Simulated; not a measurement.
Values are calculated unless marked as measured or tabulated.
Th35+, configuration [Kr] 4d10 4f9 (the NIST ground configuration). Level of theory: scalar-relativistic Kohn-Sham, PBEsol, spin-polarised, spherical densities, finite nucleus; open shells are filled with parallel spins first (spin-orbit coupling, left out, can overturn this in heavy ions); Fermi nuclear charge, rms radius 5.7848 fm (a radial shooting solver on a logarithmic mesh with Libxc functionals).

Normalised radial functions P(r) = r R(r), r in bohr:

```
   r/bohr * 4f up (the largest magnitude, 1.76, reaches the edge; | marks zero)
 0.002097 *
  0.00303 *
 0.004343 *
 0.006275 *
 0.008995 *
  0.01289 *
  0.01863 *
   0.0267 *
  0.03827 |*
  0.05529 |   *
  0.07925 |         *
   0.1145 |                     *
   0.1641 |                                       *
   0.2352 |                                                      *
   0.3399 |                                                     *
   0.4872 |                                 *
   0.6983 |          *
    1.009 |*
```

4f up: eigenvalue -1446.3 eV, 0 radial nodes, <r> = 0.333 bohr, 90 % of the charge inside 0.504 bohr.

Cost: the run behind this took 0.19 s of wall time on one thread (processor not recorded).
